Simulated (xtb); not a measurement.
C3H3 (SMILES [C]1=CC1), doublet, at a GFN2-xTB geometry; GFN2-xTB with ALPB(water) (xtb 6.7.1).

This input is right and runs as meant.

Here is a job for xtb.
```
$ xtb mol.xyz --gfn 2 --chrg 0 --uhf 1 --alpb water --json

# file mol.xyz
6

C      0.01666932    -0.11091760     0.82667082
C      0.00408853    -0.69905031    -0.53382474
C     -0.02162935     0.58225352    -0.59208061
H      0.93754951    -0.07354811     1.39599007
H     -0.88439594    -0.10866141     1.42801722
H     -0.04792456     1.54849588    -1.02860011
```

It converges to -7.73949 Eh.

Edit:
```diff
-$ xtb mol.xyz --gfn 2 --chrg 0 --uhf 1 --alpb water --json
+$ xtb mol.xyz --gfn 2 --chrg 1 --uhf 1 --alpb water --json
```

Q: Predict the outcome of the edited job.

A: The charge was typed as 1. The run ends without an error, but with the wrong result: -7.32611 Eh against -7.73949 Eh for the correct input (259.4 kcal/mol). Signs: gap 0.66 eV in place of 4.03 eV; gradient norm 0.115 Eh/bohr in place of 0.003 Eh/bohr.

Edit:
```diff
-$ xtb mol.xyz --gfn 2 --chrg 0 --uhf 1 --alpb water --json
+$ xtb mol.xyz --gfn 2 --uhf 1 --alpb water --json
+# file .CHRG
+1
+
```

Q: What does the program do after this edit?

A: A .CHRG file left from another job sets the charge, as no --chrg was typed. The run ends without an error, but with the wrong result: -7.32611 Eh against -7.73949 Eh for the correct input (259.4 kcal/mol). Signs: gap 0.66 eV in place of 4.03 eV; gradient norm 0.115 Eh/bohr in place of 0.003 Eh/bohr.

Edit:
```diff
 # file mol.xyz
-6
+7
+H    -0.04792456    1.54849588   -1.02860011
```

Q: What does the program do after this edit?

A: The line of atom 6 was pasted twice. The program stops before any SCF cycle: `-1- Found *very* short distance of  0.000E+00 for H6-H7`.

Edit:
```diff
 6
-
```

Q: What happens when this is run?

A: The XYZ file lacks its comment line. The program stops before any SCF cycle: `-1- Error: Atom number missmatch in xyz file`.
